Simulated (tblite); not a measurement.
**Question.** What does the GFN2-xTB structure of `CC(C)(C)[N+](=O)[O-]` look like in three dimensions?

**Answer.** 
Z-matrix in Å and degrees, rows numbered from 1:
```
C 
C   1  1.5273
C   2  1.5273  1  110.98
C   2  1.5194  1  111.86  3  -125.76
N   2  1.5004  1  106.19  3   115.19
O   5  1.2054  2  118.45  1   120.17
O   5  1.2080  2  116.58  1   -59.77
H   1  1.0865  2  109.89  3    59.95
H   1  1.0881  2  110.71  3   179.85
H   1  1.0877  2  110.15  3   -59.83
H   3  1.0875  2  110.16  1    59.33
H   3  1.0880  2  110.73  1   179.66
H   3  1.0864  2  109.86  1   -60.46
H   4  1.0866  2  109.61  1    62.47
H   4  1.0873  2  110.84  1   -57.56
H   4  1.0873  2  110.72  1  -177.50
```

N5 (nitro nitrogen) is planar (angles 125.0°, 118.5° and 116.6°, sum 360.0°, 0.00 Å off the plane of its three neighbours). Of the pairs four or more bonds apart, O7···H11 is among the closest relative to their van der Waals radii: 2.48 Å, 91 % of the sum of Bondi's values.

Structure optimised with GFN2-xTB, isolated species.

Point group: Cs (every atom within 0.08 Å of its image). Its GFN2-xTB frequencies are all real (lowest 40 cm⁻¹).

These are computed values.
